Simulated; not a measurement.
Species: Sg IV. Configuration: [Rn] 5f14 6d2 7s1 (not the ground configuration).

Calculated with a radial shooting solver on a logarithmic mesh with Libxc functionals: scalar-relativistic Kohn-Sham, PBE, spin-unpolarised, spherical densities, finite nucleus; Fermi nuclear charge, rms radius 5.97 fm (estimated from 0.836 A^(1/3) + 0.57 fm).

Energy parts (hartree):
total: -40452.5302
kinetic: 51247.4306
electron-nucleus: -105645.9379
Hartree: 14559.2083
exchange-correlation: -613.2312

Orbitals (lengths in bohr, moments of r in powers of bohr):
orbital  occ.  eigenvalue (hartree)   <1/r>      <r>
1s          2             -6090.500   163.2  0.01087
2s          2             -1208.136   38.56  0.04558
2p          6             -941.9853   29.09  0.04466
3s          2             -319.2971   13.93   0.1184
3p          6             -247.6263   11.35   0.1263
3d         10             -198.8165   10.31   0.1159
4s          2             -88.87988   6.108   0.2530
4p          6             -65.62366   5.115   0.2796
4d         10             -47.02168   4.597   0.2886
4f         14             -28.96085   4.250   0.2762
5s          2             -22.38007   2.864   0.5059
5p          6             -14.78294   2.389   0.5794
5d         10              -8.21360   2.023   0.6616
6s          2              -4.43396   1.247    1.078
6p          6              -2.56970  0.9615    1.351
5f         14              -2.20036   1.525   0.8584
7s          1              -1.13156  0.5013    2.528
6d          2              -1.12099  0.6496    1.947

The highest occupied level is 6d at -30.504 eV. Summed over all electrons, <r^2> = 53.77 bohr^2, which gives a Langevin (diamagnetic) susceptibility term of -42.6 x 10^-6 cm^3/mol. The electron density at the nucleus is 2.341e+07 e/bohr^3 (large components only).

The calculation behind this took 0.25 s on one thread of Arm Neoverse N1. The host was shared with other jobs.
